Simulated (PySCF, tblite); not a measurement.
Isomers of C2H9NO2Si2. Calculated harmonic vibrations of the isolated species, GFN2-xTB (tblite), most abundant isotopes, no scaling. The method is semi-empirical: single wavenumbers can be off by several per cent or more. Modes of hydrogen on silicon can be 10 to 20 % off. One conformer each.

Electronic energies: PBE0/pcSseg-1 single points on the GFN2-xTB geometries (PySCF, gas phase).

```tsv
SMILES	electronic energy, lowest = 0 (kJ/mol)
[SiH3]N[SiH]1OCCO1	0.0
C=CO[Si@](N)(O)[SiH3]	65.5
C=NC[SiH2][SiH](O)O	134.3
```

**Question.** How do GFN2-xTB zero-point energies change the relative energies?

**Answer.** 
| SMILES | ZPE (kJ/mol) | of it from modes above 1550 cm⁻¹ | electronic (kJ/mol) | with ZPE, lowest = 0 (kJ/mol) | lowest mode (cm⁻¹) | rings |
| --- | --- | --- | --- | --- | --- | --- |
| [SiH3]N[SiH]1OCCO1 | 294.2 | 145.5 | 0.0 | 0.0 | 25 | 1 |
| C=CO[Si@](N)(O)[SiH3] | 287.7 | 169.1 | 65.5 | 59.0 | 46 | 0 |
| C=NC[SiH2][SiH](O)O | 287.0 | 162.9 | 134.3 | 127.0 | 41 | 0 |

The zero-point energies span 7.2 kJ/mol, from `C=NC[SiH2][SiH](O)O` to `[SiH3]N[SiH]1OCCO1`. The order is unchanged.

**Question.** And how do the electronic energies of GFN2-xTB itself compare?

**Answer.** `[SiH3]N[SiH]1OCCO1` 0.0; `C=CO[Si@](N)(O)[SiH3]` 189.7; `C=NC[SiH2][SiH](O)O` 233.1 kJ/mol, lowest = 0. Against the energies above, taken from the same isomer `[SiH3]N[SiH]1OCCO1`, the largest difference is 124.2 kJ/mol.

Wall times with 16 atoms in the input: PBE0/pcSseg-1 NMR shielding in PySCF (3 runs), 20 to 34 s each. They ran on one thread of Arm Neoverse V1 or Arm Neoverse V2. Each time covers all that its run computed. The hosts were shared, so the times are rough.
